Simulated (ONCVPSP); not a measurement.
# Building the ONCV potential for samarium (PBEsol, scalar-relativistic).

Input for ONCVPSP 4.0.1:

```
# ATOM AND REFERENCE CONFIGURATION
# atsym  z   nc   nv     iexc    psfile
  Sm 62.00    9    5  -116133      upf
#
#   n    l    f
    1    0    2.00
    2    0    2.00
    2    1    6.00
    3    0    2.00
    3    1    6.00
    3    2   10.00
    4    0    2.00
    4    1    6.00
    4    2   10.00
    4    3    5.00
    5    0    2.00
    5    1    6.00
    5    2    1.00
    6    0    2.00
#
# PSEUDOPOTENTIAL AND OPTIMIZATION
# lmax
    3
#
#   l,   rc,      ep,       ncon, nbas, qcut
    0    2.35    0.00    3    6    3.90
    1    2.35    0.00    5    9    7.20
    2    3.45    0.00    4    9    3.50
    3    1.65    0.00    4    9   10.10
#
# LOCAL POTENTIAL
# lloc, lpopt,  rc(5),   dvloc0
    4    5    1.25    4.00
#
# VANDERBILT-KLEINMAN-BYLANDER PROJECTORs
# l, nproj, debl
    0    2    0.40
    1    1    2.80
    2    2    3.80
    3    1    1.90
#
# MODEL CORE CHARGE
# icmod, fcfact, rcfact
    3    5.25    1.55
#
# LOG DERIVATIVE ANALYSIS
# epsh1, epsh2, depsh
   -3.00    5.00    0.02
#
# OUTPUT GRID
# rlmax, drl
    6.00    0.01
#
# TEST CONFIGURATIONS
# ncnf
    4
# nvcnf
#   n    l    f
    5
    4    3    6.00
    5    0    2.00
    5    1    6.00
    5    2    0.00
    6    0    2.00
#
    5
    4    3    6.00
    5    0    2.00
    5    1    6.00
    5    2    0.00
    6    0    1.00
#
    5
    4    3    6.00
    5    0    2.00
    5    1    6.00
    5    2    0.00
    6    0    0.00
#
    5
    4    3    4.00
    5    0    2.00
    5    1    6.00
    5    2    0.00
    6    0    0.00
#
```

Command:

```bash
oncvpsp.x < Sm.dat > Sm.out
```

Output (shortened: citation, most of the input echo, consistency checks and plot data are left out):

```
ONCVPSP  (Optimized Norm-Conservinng Vanderbilt PSeudopotential)
scalar-relativistic version 4.0.1

#   n    l    f        energy (Ha)
    1    0    2.00    -1.7149564E+03
    2    0    2.00    -2.8045968E+02
    2    1    6.00    -2.5022758E+02
    3    0    2.00    -6.1662092E+01
    3    1    6.00    -5.2213229E+01
    3    2   10.00    -3.9415281E+01
    4    0    2.00    -1.2449074E+01
    4    1    6.00    -9.3382173E+00
    4    2   10.00    -4.9734848E+00
    4    3    5.00    -2.9391816E-01
    5    0    2.00    -1.7176812E+00
    5    1    6.00    -9.5562711E-01
    5    2    1.00    -1.0147485E-01
    6    0    2.00    -1.4769066E-01

Reference configufation results
  iterations    31
  all-electron total energy (Ha)   -1.04234258D+04

Begin loop to  construct optimized pseudo wave functions
and semi-local pseudopoentials for all angular momenta

Calculating optimized projector #   1

 for l=   0

    Fraction of norm inside rc  0.966748
    Optimizing pswf for qcut=   3.91 a_B^-1,  ecut=   7.63 Ha
    Residual kinetic energy error=  6.27D-05 Ha

    Energy error per electron        Cutoff
         Ha          eV             Ha
         0.01000     0.27211        2.55
         0.00100     0.02721        3.89
         0.00010     0.00272        7.17
         0.00001     0.00027       20.63

Calculating optimized projector #   2

 for l=   0

    Fraction of norm inside rc  0.078265
    Optimizing pswf for qcut=   3.91 a_B^-1,  ecut=   7.63 Ha
    Residual kinetic energy error=  1.47D-04 Ha

    Energy error per electron        Cutoff
         Ha          eV             Ha
         0.01000     0.27211        2.18
         0.00100     0.02721        4.51
         0.00010     0.00272        8.56
         0.00001     0.00027       22.39

Calculating optimized projector #   1

 for l=   1

    Fraction of norm inside rc  0.897218
    Optimizing pswf for qcut=   7.19 a_B^-1,  ecut=  25.86 Ha
    Residual kinetic energy error=  9.41D-08 Ha

    Energy error per electron        Cutoff
         Ha          eV             Ha
         0.01000     0.27211       10.38
         0.00100     0.02721       15.41
         0.00010     0.00272       18.86
         0.00001     0.00027       21.55

   Wellstate for l =  2  n = 10
     eigenvalue =   3.6985
     asymptotic potential =   4.1985
     half-point radius =  6.2541

Calculating optimized projector #   1

 for l=   2

    Fraction of norm inside rc  0.736542
    Optimizing pswf for qcut=   3.50 a_B^-1,  ecut=   6.12 Ha
    Residual kinetic energy error=  1.02D-04 Ha

    Energy error per electron        Cutoff
         Ha          eV             Ha
         0.01000     0.27211        3.95
         0.00100     0.02721        5.09
         0.00010     0.00272        6.17
         0.00001     0.00027       22.73

Calculating optimized projector #   2

 for l=   2

    Fraction of norm inside rc  0.169211
    Optimizing pswf for qcut=   3.50 a_B^-1,  ecut=   6.12 Ha
    Residual kinetic energy error=  4.71D-02 Ha

    Energy error per electron        Cutoff
         Ha          eV             Ha
         0.01000     0.27211        7.79
         0.00100     0.02721       29.17
         0.00010     0.00272       34.63
         0.00001     0.00027       46.63

Calculating optimized projector #   1

 for l=   3

    Fraction of norm inside rc  0.913742
    Optimizing pswf for qcut=  10.11 a_B^-1,  ecut=  51.09 Ha
    Residual kinetic energy error=  3.43D-05 Ha

    Energy error per electron        Cutoff
         Ha          eV             Ha
         0.01000     0.27211       39.68
         0.00100     0.02721       44.82
         0.00010     0.00272       48.87
         0.00001     0.00027       97.39

Construct Vanderbilt / Kleinmman-Bylander projectors

B matrix Hermiticity error, ll=   0
   1   2    1.2315E-04

  Orthonormal projector coefficients  6.6390E+00  1.0602E+00

B matrix Hermiticity error, ll=   2
   1   2    1.4087E-04

  Orthonormal projector coefficients  3.4468E+00 -1.3537E+00

Model core correction analysis
  based on d2Exc/dn_idn_j

d2excae - all-electron derivatives

   -1.973938D-02   -1.283853D-02   -9.757208D-03   -3.494900D-03
   -1.235656D-03
   -1.283824D-02   -2.545801D-02   -2.233818D-02   -8.606026D-03
   -1.595300D-03
   -9.756994D-03   -2.233819D-02   -2.247945D-02   -1.214055D-02
   -2.759004D-03
   -3.494757D-03   -8.605950D-03   -1.214033D-02   -1.775944D-02
   -1.499211D-02
   -1.235549D-03   -1.595197D-03   -2.758660D-03   -1.498690D-02
   -2.474088D-02

d2excps - pseudofunction derivatives with no core correction

   -4.658025D-02   -2.799711D-02   -1.653620D-02   -3.722276D-03
   -2.311223D-03
   -2.799718D-02   -3.110315D-02   -2.088178D-02   -7.410546D-03
   -2.390715D-03
   -1.653670D-02   -2.088165D-02   -2.363415D-02   -1.218553D-02
   -2.632422D-03
   -3.722178D-03   -7.410283D-03   -1.218513D-02   -1.923589D-02
   -1.520666D-02
   -2.311240D-03   -2.390999D-03   -2.632055D-03   -1.520153D-02
   -2.482395D-02

rms 2nd derivative error    7.261482E-03

rmatch, rhocmatch    0.9278   12.9682

Teter function model core charge with specified parameters

d2excps - pseudofunction derivatives with core correction

   -2.432220D-02   -1.584987D-02   -1.080957D-02   -3.113380D-03
   -1.398219D-03
   -1.584992D-02   -1.662832D-02   -1.584036D-02   -6.759406D-03
   -1.221544D-03
   -1.080947D-02   -1.584012D-02   -1.963061D-02   -1.159483D-02
   -2.399268D-03
   -3.113208D-03   -6.759117D-03   -1.159439D-02   -1.919426D-02
   -1.518951D-02
   -1.398115D-03   -1.221408D-03   -2.398902D-03   -1.518439D-02
   -2.471413D-02

rms 2nd derivative error    2.982067E-03

Pseudoatom total energy  -79.790391

Diagnostic tests using Vanderbilt-Kleinman-Bylander pseudopotentials
  1 or more projectors used as specified by nproj input data

   l    rcore       rmatch      e in        delta e   norm test  slope test

   0   2.3590098   2.4306345  -1.7176812   0.0000145   1.0001568   1.0001538
   0   2.3590098   2.4306345  -0.1476907   0.0000046   1.0000482   0.9999985

   1   2.3590098   2.4306345  -0.9556271  -0.0000009   0.9999977   1.0000004

   2   3.4593979   3.5644327  -0.1014749  -0.0000004   0.9999168   0.9999168
   2   3.4593979   3.5644327   3.6985252   0.0000443   0.9999639   0.9999639

   3   1.6574823   1.7078070  -0.2939182  -0.0000004   0.9999989   1.0000044

 Testing for bound ghosts
   n   l    E NL Schr. Eq   E Basis Diag.   E Cutoff

   1   0       -1.717667       -1.717567     23.21
   2   0       -0.147686       -0.129099     23.21

   2   1       -0.955628       -0.955614     54.63

   3   2       -0.101475       -0.101222     37.05

   4   3       -0.293919       -0.293591    141.77

 Testing for highly-localized positive-energy ghosts
       l    <radius>/rc     E Basis Diag.   E Cutoff

       0        0.915502        1.184871     23.21  WARNING - GHOST(+)

       2        0.948607        5.569246     37.05  WARNING - GHOST(+)

Test configuration 0

   n   l     f        eae           eps        diff
   1   0  2.0000-1714.95641910
   2   0  2.0000 -280.45967761
   2   1  6.0000 -250.22758041
   3   0  2.0000  -61.66209163
   3   1  6.0000  -52.21322947
   3   2 10.0000  -39.41528093
   4   0  2.0000  -12.44907391
   4   1  6.0000   -9.33821727
   4   2 10.0000   -4.97348476
   4   3  5.0000   -0.29391816   -0.29391856   -4.02D-07
   5   0  2.0000   -1.71768118   -1.71766666    1.45D-05
   5   1  6.0000   -0.95562711   -0.95562797   -8.53D-07
   5   2  1.0000   -0.10147485   -0.10147524   -3.85D-07
   6   0  2.0000   -0.14769066   -0.14768605    4.60D-06

    Total energies and differences
      AE_ref= -1.04234258D+04  AE_tst= -1.04234258D+04  dif=  0.00D+00
      PS_ref= -7.97903909D+01  PS_tst= -7.97903909D+01  dif=  8.73D-12
      PSP excitation error= -8.73D-12

Test configuration 1

psatom: WARNING lschvkbb convergence error n,l,iter=   4   3   1
ea(ii),et,emin,emax -9.220479E-02 -1.014253E-01 -1.014253E-01 -1.014253E-01
run_config: WARNING for fully non-local PS atom, stg. 2
 WARNING no output for configuration 2

Test configuration 2

   n   l     f        eae           eps        diff
   1   0  2.0000-1714.95616508
   2   0  2.0000 -280.43888387
   2   1  6.0000 -250.21002372
   3   0  2.0000  -61.60855390
   3   1  6.0000  -52.16039869
   3   2 10.0000  -39.36562733
   4   0  2.0000  -12.41236731
   4   1  6.0000   -9.30750280
   4   2 10.0000   -4.95328144
   4   3  6.0000   -0.31664111   -0.32865280   -1.20D-02
   5   0  2.0000   -1.81823721   -1.79112720    2.71D-02
   5   1  6.0000   -1.08067787   -1.07364290    7.03D-03
   6   0  1.0000   -0.30927847   -0.30744692    1.83D-03

    Total energies and differences
      AE_ref= -1.04234258D+04  AE_tst= -1.04233158D+04  dif=  1.10D-01
      PS_ref= -7.97903909D+01  PS_tst= -7.96858598D+01  dif=  1.05D-01
      PSP excitation error=  5.50D-03

Test configuration 3

   n   l     f        eae           eps        diff
   1   0  2.0000-1715.22033636
   2   0  2.0000 -280.70129655
   2   1  6.0000 -250.47262991
   3   0  2.0000  -61.86891563
   3   1  6.0000  -52.42080051
   3   2 10.0000  -39.62621867
   4   0  2.0000  -12.67341177
   4   1  6.0000   -9.56881002
   4   2 10.0000   -5.21499389
   4   3  6.0000   -0.57832354   -0.59192899   -1.36D-02
   5   0  2.0000   -2.08300635   -2.05532973    2.77D-02
   5   1  6.0000   -1.34324387   -1.33521425    8.03D-03

    Total energies and differences
      AE_ref= -1.04234258D+04  AE_tst= -1.04229120D+04  dif=  5.14D-01
      PS_ref= -7.97903909D+01  PS_tst= -7.92843396D+01  dif=  5.06D-01
      PSP excitation error=  7.79D-03

Test configuration 4

psatom: WARNING lschvkbb convergence error n,l,iter=   3   2   3
ea(ii),et,emin,emax -1.014752E-01 -1.116228E-01 -1.116228E-01 -1.116228E-01
run_config: WARNING for fully non-local PS atom, stg. 1
 WARNING no output for configuration 5
```

The run took about 4.2 s on one core of a shared server CPU.
